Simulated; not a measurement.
Bk4+, 93 electrons, occupied as [Hg] 5f7 6p5 7p1 (not the ground configuration). All-electron calculation, Dirac Kohn-Sham, BP86, spin-unpolarised, spherical densities, finite nucleus; open shells fill j = l - 1/2 first; Fermi nuclear charge, rms radius 5.82 fm (estimated from 0.836 A^(1/3) + 0.57 fm). Program: a radial shooting solver on a logarithmic mesh with Libxc functionals.

Unscreened Slater integrals over Kohn-Sham orbitals (cm^-1). Large and small components are both included. Empty in this configuration: 7p3/2.

| integral | value |
|---|---|
| F0(7p1/2,7p1/2) | 63283 |
| F0(7p1/2,5f7/2) | 79923 |
| G4(7p1/2,5f7/2) | 4736.6 |
| F0(7p1/2,5f5/2) | 80102 |
| G2(7p1/2,5f5/2) | 4997.9 |
| F0(7p1/2,6p3/2) | 76156 |
| G2(7p1/2,6p3/2) | 7027.9 |
| F0(7p1/2,7p3/2) | 59943 |
| G2(7p1/2,7p3/2) | 31257 |
| F0(5f7/2,5f7/2) | 178480 |
| F2(5f7/2,5f7/2) | 89666 |
| F4(5f7/2,5f7/2) | 58817 |
| F6(5f7/2,5f7/2) | 43272 |
| F0(5f7/2,5f5/2) | 180400 |
| F2(5f7/2,5f5/2) | 90621 |
| F4(5f7/2,5f5/2) | 59458 |
| G2(5f7/2,5f5/2) | 90490 |
| G4(5f7/2,5f5/2) | 59387 |
| G6(5f7/2,5f5/2) | 43701 |
| F0(5f7/2,6p3/2) | 138960 |
| F2(5f7/2,6p3/2) | 60808 |
| G2(5f7/2,6p3/2) | 37138 |
| G4(5f7/2,6p3/2) | 28114 |
| F0(5f7/2,7p3/2) | 73241 |
| F2(5f7/2,7p3/2) | 15907 |
| G2(5f7/2,7p3/2) | 4284.3 |
| G4(5f7/2,7p3/2) | 3958.1 |
| F0(5f5/2,5f5/2) | 182390 |
| F2(5f5/2,5f5/2) | 91668 |
| F4(5f5/2,5f5/2) | 60175 |
| F0(5f5/2,6p3/2) | 139730 |
| F2(5f5/2,6p3/2) | 60235 |
| G2(5f5/2,6p3/2) | 35655 |
| G4(5f5/2,6p3/2) | 27167 |
| F0(5f5/2,7p3/2) | 73391 |
| F2(5f5/2,7p3/2) | 15598 |
| G2(5f5/2,7p3/2) | 4183.4 |
| G4(5f5/2,7p3/2) | 3862.5 |
| F0(6p3/2,6p3/2) | 122110 |
| F2(6p3/2,6p3/2) | 67320 |
| F0(6p3/2,7p3/2) | 70066 |
| F2(6p3/2,7p3/2) | 21988 |
| G0(6p3/2,7p3/2) | 4047.4 |
| G2(6p3/2,7p3/2) | 5863.5 |
| F0(7p3/2,7p3/2) | 57307 |
| F2(7p3/2,7p3/2) | 31921 |

Cost: the calculation behind this needed 0.5 s of wall time on one thread of Intel Xeon Platinum 8259CL. The host was shared with other jobs.
